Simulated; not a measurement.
C2H8BNO2 (`COB(N)OC`), relaxed with RKS PBE0-D4/def2-TZVP from a PBE-D4/def2-SVP geometry. The force threshold is 0.005 eV/Å; the program also tests the step.

The species carries charge 0 and has multiplicity 1.

Start:

```xyz
14

C     0.000    0.255   -2.046
O    -0.390   -0.142   -0.754
B     0.372    0.188    0.355
N     1.585    0.927    0.274
O    -0.056   -0.216    1.602
C    -1.234   -0.975    1.779
H    -0.732   -0.142   -2.779
H     1.006   -0.141   -2.323
H     0.025    1.365   -2.158
H     2.117    1.152    1.111
H     1.983    1.289   -0.588
H    -1.837   -1.039    0.849
H    -0.982   -2.009    2.104
H    -1.855   -0.513    2.576
```

```tsv
step	energy (eV)	largest force (eV/Å)	largest move (Å)
1	-8462.0717	0.603	0.000
2	-8462.1247	0.213	0.026
3	-8462.1295	0.038	0.011
4	-8462.1297	0.019	0.006
5	-8462.1301	0.014	0.044
6 (rejected)	-8462.1143	0.595	0.195
7	-8462.1302	0.027	0.021
8	-8462.1307	0.031	0.046
9 (rejected)	-8462.1303	0.177	0.076
10	-8462.1308	0.046	0.031
11	-8462.1315	0.053	0.042
13	-8462.1324	0.086	0.030
15 (rejected)	-8462.1312	0.214	0.057
17	-8462.1342	0.120	0.098
19	-8462.1362	0.084	0.069
21	-8462.1381	0.086	0.059
23	-8462.1393	0.025	0.038
25 (rejected)	-8462.1391	0.144	0.081
27	-8462.1400	0.006	0.020
29	-8462.1403	0.044	0.040
31	-8462.1404	0.001	0.010
33 (rejected)	-8462.1404	0.025	0.042
35	-8462.1405	0.002	0.005
```

End:

```xyz
14

C     0.075    0.122   -2.029
O    -0.347   -0.208   -0.733
B     0.352    0.226    0.367
N     1.518    1.016    0.282
O    -0.100   -0.124    1.610
C    -1.259   -0.912    1.747
H    -0.624   -0.325   -2.738
H     1.077   -0.270   -2.240
H     0.080    1.207   -2.188
H     2.002    1.314    1.110
H     1.931    1.326   -0.576
H    -2.134   -0.419    1.314
H    -1.142   -1.886    1.261
H    -1.429   -1.066    2.813
```

Hardware: 8 threads of an Arm Neoverse V1 on a shared host. Wall time 76 s, peak host memory 0.68 GiB.
